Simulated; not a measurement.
Total energies of `[CH3][AlH-]([CH3])[OH+][SiH3]`.

```xyz
16

C     0.955    1.803    1.000
Al   -0.357    0.507    0.325
C    -1.735    1.084   -0.951
O     0.699   -0.851   -0.637
Si    0.578   -2.404    0.057
H     1.430    2.369    0.190
H     0.481    2.542    1.655
H     1.752    1.329    1.581
H    -0.747   -0.728    1.317
H    -1.308    1.635   -1.797
H    -2.307    0.245   -1.359
H    -2.455    1.759   -0.477
H     1.218   -0.748   -1.438
H    -0.805   -2.912   -0.011
H     1.164   -2.425    1.409
H     1.438   -3.201   -0.865
```

Total charge 0; spin multiplicity 1. Geometry: relaxed with PBE0-D4/def2-TZVP. It is one conformer, not always the lowest. Basis def2-TZVPP, the Gaussian-basis code of the program.

RPA on PBE orbitals: Hartree–Fock energy of these orbitals -687.93468 Eh, correlation -1.45546 Eh (frozen core).

```tsv
functional	kind	energy without D4 (Eh)	D4 term (kJ/mol)
BLYP	GGA	-690.03596	-66.7
r2SCAN	meta-GGA	-689.97180	-8.4
B97M-V	meta-GGA with VV10	-689.96797	–
PBE0	global hybrid, 25 % exact exchange	-689.68903	-26.8
B3LYP	global hybrid, 20 %	-690.17546	-49.8
r2SCANh	meta-GGA hybrid, 10 %	-689.96206	-8.9
r2SCAN0	meta-GGA hybrid, 25 %	-689.94857	-9.8
HSE06 (plane-wave form)	screened hybrid	-689.66675	-25.2
BHLYP	global hybrid, 50 %	-690.02918	-39.3
CAM-B3LYP	range-separated hybrid	-690.05567	-27.5
ωB97X-V	range-separated hybrid GGA with VV10	-689.98410	–
ωB97M-V	range-separated hybrid meta-GGA with VV10	-689.98854	–
B2PLYP	double hybrid	-689.74552	–
PBE-QIDH	double hybrid	-689.50246	–
```

(1) Give the same for LDA (SPW92), PBE, revPBE, LC-ωPBE. (An estimate is asked.)

B3LYP takes the VWN-RPA correlation (the form of Gaussian; ORCA's B3LYP/G). HSE06 is the plane-wave form, built on full-range PBE exchange. The double hybrids freeze the cores in their second-order part.

## Answers

(1) The program gave:
```json
{"functional": "LDA (SPW92)", "kind": "LDA", "energy without D4 (Eh)": "-686.53908", "D4 term (kJ/mol)": "–"}
{"functional": "PBE", "kind": "GGA", "energy without D4 (Eh)": "-689.61097", "D4 term (kJ/mol)": "-31.3"}
{"functional": "revPBE", "kind": "GGA", "energy without D4 (Eh)": "-689.94031", "D4 term (kJ/mol)": "-89.3"}
{"functional": "LC-ωPBE", "kind": "long-range corrected hybrid", "energy without D4 (Eh)": "-689.85822", "D4 term (kJ/mol)": "–"}
```

LC-ωPBE has ω = 0.4 bohr⁻¹.

Wall times of runs on this molecule (16 atoms): LC-wPBE/def2-TZVPP single point, 4 s; PBE0-D4/def2-TZVPP single point, 5.5 s; wB97X-V/def2-TZVPP single point, 13 s; wB97M-V/def2-TZVPP single point, 19 s; PBE0-D4/def2-TZVP relaxation, 59 s; PBE0-D4/def2-TZVP vibrational analysis, 5.6 min. They ran on 4 threads of Arm Neoverse V2. The hosts were shared with other jobs. The program was a development build.
